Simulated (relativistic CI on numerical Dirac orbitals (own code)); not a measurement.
# Rf XLIII: sensitivity of the levels to the model

Base calculation: Dirac-Coulomb-Breit CI, KLI orbitals optimised for each configuration, a model potential for QED, unscaled Slater integrals.

Configurations in the expansion (outside the closed core [Kr]): 4d10.4f14.5s2, 4d10.4f14.5s.5p, 4d10.4f14.5s.5d, 4d10.4f14.5s.5f, 4d10.4f14.5p.5d, 4d10.4f14.5s.5g, 4d10.4f13.5s2.5p, 4d10.4f13.5s2.5d, 4d10.4f14.5s.6s, 4d10.4f14.5p.5g, 4d10.4f14.5d.5f, 4d10.4f14.5s.6p, 4d10.4f13.5s2.5f, 4d10.4f14.5s.6d, 4d9.4f14.5s2.5p, 4d10.4f13.5s2.6s, 4d10.4f14.5s.6f, 4d10.4f14.5p2, 4d10.4f13.5p3, 4d10.4f13.5p2.5d, 4d10.4f14.5d2, 4d10.4f13.5p.5d2, 4d10.4f13.5d3, 4d10.4f14.5f2, 4d10.4f13.5p.5f2, 4d10.4f13.5d.5f2, 4d10.4f14.5p.5f, 4d10.4f13.5p2.5f, 4d10.4f13.5p.5d.5f, 4d10.4f14.5g2, 4d10.4f13.5p.5g2, 4d10.4f13.5d.5g2, 4d10.4f14.5d.5g, 4d10.4f13.5p.5d.5g, 4d10.4f13.5d2.5g. Double excitations out of closed p, d and f shells are left out; levels of such configurations are missing from the list, as are those of other unlisted configurations, and high levels can miss mixing partners. These lack a partner that the ground configuration has and come out too high: 4d9.4f14.5s2.5p, 4d10.4f13.5s2.6s, 4d10.4f13.5s2.5f.

Variants: (1) P86 correlation estimate; (2) non-relativistic limit. Shifts of the energy above 4d10.4f14.5s2 1S_0, in eV, for the lowest level and the first level of each name with at least 55 % of one term (blank where a level changes its place among those of its configuration and J or its character, or is not in the variant):

| Level | Base | Δ(1) | Δ(2) |
| --- | --- | --- | --- |
| 4d10.4f14.5s2 1S_0 | 0.000 | 0.000 | 0.000 |
| 4d10.4f14.5s.5p 3P°_0 | 84.555 | +0.263 | -18.089 |
| 4d10.4f14.5s.5p 3P°_1 | 91.286 | +0.264 | -24.820 |
| 4d10.4f14.5p2 3P_0 | 190.373 | +0.498 | -44.635 |
| 4d10.4f14.5s.5p 3P°_2 | 252.412 | +0.264 | -185.945 |
| 4d10.4f14.5s.5p 1P°_1 | 265.206 | +0.265 | -180.485 |
| 4d10.4f14.5p2 3P_1 | 351.747 | +0.500 | -206.008 |
| 4d10.4f14.5p2 1D_2 | 353.203 | +0.500 |  |
| 4d10.4f13.5s2.5p 3D_3 | 381.541 | +1.327 |  |
| 4d10.4f14.5s.5d 3D_1 | 401.251 | +0.522 | -195.051 |
| 4d10.4f14.5s.5d 3D_2 | 404.055 | +0.593 | -197.855 |
| 4d10.4f13.5s2.5p 3G_3 | 405.737 | +1.327 |  |
| 4d10.4f14.5s.5d 3D_3 | 431.138 | +0.522 | -224.938 |
| 4d10.4f14.5s.5d 1D_2 | 437.040 | +0.523 | -219.890 |
| 4d10.4f14.5p.5d 3F°_2 | 491.410 | +0.722 | -216.005 |
| 4d10.4f14.5p2 3P_2 | 520.823 | +0.500 |  |
| 4d10.4f14.5p2 1S_0 | 527.462 | +0.500 | -367.464 |
| 4d10.4f13.5s2.5p 3G_5 | 549.255 | +1.328 |  |
| 4d10.4f13.5s2.5p 3F_4 | 553.184 | +1.328 |  |
| 4d10.4f13.5s2.5p 3D_1 | 572.001 | +1.328 |  |
| 4d10.4f14.5s.5f 3F°_3 | 609.628 | +0.612 | -226.398 |
| 4d10.4f14.5s.5f 3F°_2 | 609.716 | +0.609 | -226.486 |

At this charge energies of transitions that change n are usually good to better than 1 %, and those within a shell (Δn = 0) to a few per cent.

Ionisation energy from the two ground configurations alone: base 1840.12 eV; P86 correlation estimate 1841.21 eV.

LS names give the leading component of a level, which can be under half, so a name can repeat, a term be missing and a line seem to break the LS rules.

Cost: 3 timed runs behind this took 12 to 18 s of wall time each, on one thread of Arm Neoverse V1. The hosts were shared with other jobs.
